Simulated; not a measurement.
Program: an electronic-structure code.

Input:

```yaml
accuracy: low
crystal:
  lattice:
    - [6.62, 0.0, 0.0]
    - [4.965, 8.599632, 0.0]
    - [0.0, 0.0, 17.27614]
  atoms:
    - { symbol: Sc, position: [0.0, 0.0, 0.0578833] }
    - { symbol: Sc, position: [0.5, 0.0, 0.0578833] }
    - { symbol: Sc, position: [0.0, 0.3333333, 0.0578833] }
    - { symbol: Sc, position: [0.5, 0.3333333, 0.0578833] }
    - { symbol: Sc, position: [0.0, 0.6666667, 0.0578833] }
    - { symbol: Sc, position: [0.5, 0.6666667, 0.0578833] }
    - { symbol: Sc, position: [-0.17600866, 0.22831544, 0.20446063] }
    - { symbol: Sc, position: [0.28966383, 0.24738727, 0.1953419] }
    - { symbol: Sc, position: [-0.1806783, 0.54076506, 0.19477617] }
    - { symbol: Sc, position: [0.29777776, 0.56897691, 0.19508523] }
    - { symbol: Sc, position: [-0.18334081, 0.89652331, 0.20132857] }
    - { symbol: Sc, position: [0.32731342, 0.87670562, 0.19342232] }
    - { symbol: Sc, position: [-0.03946474, 0.02855258, 0.33754151] }
    - { symbol: Sc, position: [0.47270934, 0.02483785, 0.32809841] }
    - { symbol: Sc, position: [-0.05086941, 0.3569682, 0.36176656] }
    - { symbol: Sc, position: [0.48056425, 0.31934762, 0.35464386] }
    - { symbol: Sc, position: [-0.07808215, 0.72958008, 0.35931789] }
    - { symbol: Sc, position: [0.44805604, 0.68228803, 0.33277124] }
    - { symbol: Mg, position: [0.46707555, 0.84821411, 0.45951868] }
basis:
  ecutwfc: 420.0
kpoints:
  mp_grid: { grid: [3, 2, 1] }
hamiltonian:
  xc: pbesol
scf:
  occupations: { method: fermi_dirac, width: 0.15 }
  lower_state_search: "off"
  max_iter: 100
md:
  timestep: 3.0
  n_steps: 25
  ensemble: nvt_langevin
  temperature: 1350.0
  initial_velocities: maxwell_boltzmann
  seed: 220837
  friction: 0.05
  constraints: [{ sites: [0, 1, 2, 3, 4, 5] }]
  masses: [{ species: Sc, mass: 0.0 }]
```

Run as:

```bash
$ dft run input.yaml --threads 4 --pin off --max-ram 10240MiB --backend cpu --events-out ev --progress --plain --runs-dir out
```

Q: Does this input run?

A: The input was rejected before any iteration.

```
Error: invalid value for `md.masses[].mass`: must be finite and > 0; got 0 u
```

Timing: the PBEsol dynamics run behind this (19 atoms in its input) lasted 0.02 s of wall time on 4 threads of Intel Xeon Platinum 8488C (Sapphire Rapids). The host was shared, so the time is rough. The program was a development build.
